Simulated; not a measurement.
Program: an electronic-structure code.

A structure relaxed at PBE0-D4/def2-TZVP, charge 0, multiplicity 1:

```csv
atom,x (Å),y (Å),z (Å)
C1,1.592,-1.297,-1.564
O2,1.821,-0.184,-0.735
Si3,0.816,0.208,0.513
B4,-1.113,0.520,0.092
Al5,-2.464,1.408,1.446
H6,2.337,-1.290,-2.362
H7,1.688,-2.237,-1.008
H8,0.595,-1.264,-2.021
H9,0.776,-0.906,1.521
H10,1.453,1.388,1.154
H11,-1.537,0.136,-0.966
H12,-2.727,2.978,1.395
H13,-3.235,0.539,2.535
```

Task: Give its formula and SMILES.

Result: CH8AlBOSi, `CO[SiH2][BH][AlH2]`.

Task: Point group (tolerance 0.08 Å, 0.16 Å for H)?

Result: C1.

Task: Summarise the bond lengths by kind.

Result: 1 × C–O 1.407 Å; 3 × C–H 1.091 to 1.097 Å; 1 × O–Si 1.649 Å; 1 × B–Si 1.998 Å; 2 × H–Si 1.487 to 1.503 Å; 1 × Al–B 2.109 Å; 1 × B–H 1.203 Å; 2 × Al–H 1.592 to 1.593 Å.

Wall time of a run on this molecule (13 atoms): PBE0-D4/def2-TZVP relaxation, 68 s. It ran on 4 threads of Arm Neoverse V1. The host was shared, and the program was a development build.
